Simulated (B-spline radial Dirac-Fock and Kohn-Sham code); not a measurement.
## Binding energies of Ds⁹¹⁺ at several levels of theory

System: darmstadtium as Ds⁹¹⁺, configuration 1s2 2s2 2p6 3s2 3p6 3d1 (predicted ground configuration).

The density-functional columns are spherical, spin-unpolarised Dirac-Kohn-Sham results without Breit or QED terms: −ε is minus the orbital energy of the initial state and ΔSCF the difference of two total energies. The reference in the last column comes from multi-electron Dirac-Fock with separately optimised hole states, Breit and Lamb-shift corrections added in first order. All numbers are from a radial atomic solver, in eV; a selection of levels is shown. For the 1s level of heavy atoms much of the gap between ΔSCF and the reference is the Breit and QED part, -1414.4 eV here; for other levels the error of the functional can be larger.

| level | LDA −ε | LDA ΔSCF | Dirac-Fock |
| --- | --- | --- | --- |
| K (1s) | 191047.8 | 192198.9 | 190742.6 |
| L1 (2s) | 45398.3 | 45676.2 | 45597.9 |
| L2 (2p1/2) | 44535.1 | 44895.1 | 44607.2 |
| L3 (2p3/2) | 34636.1 | 34891.3 | 34813.9 |
| M1 (3s) | 17578.6 | 17689.3 | 17690.1 |
| M2 (3p1/2) | 17232.9 | 17353.7 | 17278.2 |
| M3 (3p3/2) | 14566.5 | 14666.4 | 14641.9 |
| M4,5 (3d) | 13815.9 | 13930.8 | 13917.9 |

Values without a named source are computed, but for edge energies of neutral atoms, which are taken from tables.
